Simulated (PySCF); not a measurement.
# Isomerisation enthalpies of C7H9N

**The experiment to reproduce.**

CRC Handbook of Chemistry and Physics lists, for the gas at 298.15 K: enthalpy of formation of `Cc1cccc(N)c1` (m-toluidine) 54.6 kJ/mol; enthalpy of formation of `NCc1ccccc1` (benzylamine) 94.4 kJ/mol.

The results are set against them at the end.

Differences of these values give the isomerisation enthalpies. Geometries: PBE0-D3(BJ)/def2-SVP; runs in PySCF, gas phase, with a dispersion term only where the level names one. Total electronic energies (Eh):

```json
{"SMILES": "Cc1cccc(N)c1", "PBE0-D3(BJ)/def2-SVP": "-326.31707"}
{"SMILES": "NCc1ccccc1", "PBE0-D3(BJ)/def2-SVP": "-326.30108"}
```

Geometry of `Cc1cccc(N)c1` (Å):
```
atom  x, y, z in Å
C1     2.3124   -1.0200   -0.3262
C2     1.0305   -0.2786   -0.0744
C3     1.0421    1.0831    0.2506
C4    -0.1605    1.7588    0.4472
C5    -1.3794    1.1015    0.3282
C6    -1.4145   -0.2657    0.0060
N7    -2.6166   -0.9260   -0.1585
C8    -0.1959   -0.9356   -0.1894
H9     2.5816   -0.9864   -1.3953
H10    3.1489   -0.5790    0.2349
H11    2.2311   -2.0799   -0.0438
H12    1.9935    1.6109    0.3512
H13   -0.1501    2.8214    0.7038
H14   -2.3160    1.6436    0.4844
H15   -3.4215   -0.5103    0.2906
H16   -2.5904   -1.9334   -0.0751
H17   -0.2115   -2.0010   -0.4401
```

Geometry of `NCc1ccccc1` (Å):
```
atom  x, y, z in Å
N1     2.753   -0.138    0.462
C2     1.843    0.894   -0.008
C3     0.394    0.476   -0.104
C4    -0.108   -0.113   -1.270
C5    -1.423   -0.569   -1.336
C6    -2.262   -0.441   -0.229
C7    -1.778    0.147    0.939
C8    -0.462    0.601    0.997
H9     2.692   -0.951   -0.150
H10    2.451   -0.467    1.378
H11    2.191    1.237   -0.997
H12    1.929    1.763    0.665
H13    0.544   -0.210   -2.145
H14   -1.797   -1.022   -2.257
H15   -3.294   -0.795   -0.279
H16   -2.432    0.259    1.807
H17   -0.089    1.069    1.914
```

Zero-point and thermal terms are left out, so the computed numbers are electronic energies.

## Comparison

Relative to `Cc1cccc(N)c1`, the lowest by measurement, in kJ/mol (measured: enthalpies at 298.15 K; computed: electronic energies):

```tsv
SMILES	measured	PBE0-D3(BJ)/def2-SVP
Cc1cccc(N)c1	0.0	0.0
NCc1ccccc1	39.8	42.0
```

Measured values: 54.6 kJ/mol (298.15 K; CRC Handbook of Chemistry and Physics) for the first row; the others come from the same table. Unsigned miss: PBE0-D3(BJ)/def2-SVP 2.2 kJ/mol. One conformer stands for `Cc1cccc(N)c1` and `NCc1ccccc1`, not necessarily the lowest, while the measurement averages over conformers. Where a level misses, the cause wasn't examined.

Timing: of two timed runs behind this (PBE0-D3(BJ)/def2-SVP geometry optimisation; inputs of 17 atoms), the shorter took 38 s of wall time and the longer 55 s, on one thread of AMD EPYC 9R14 (where recorded). Some hosts were shared with other jobs.
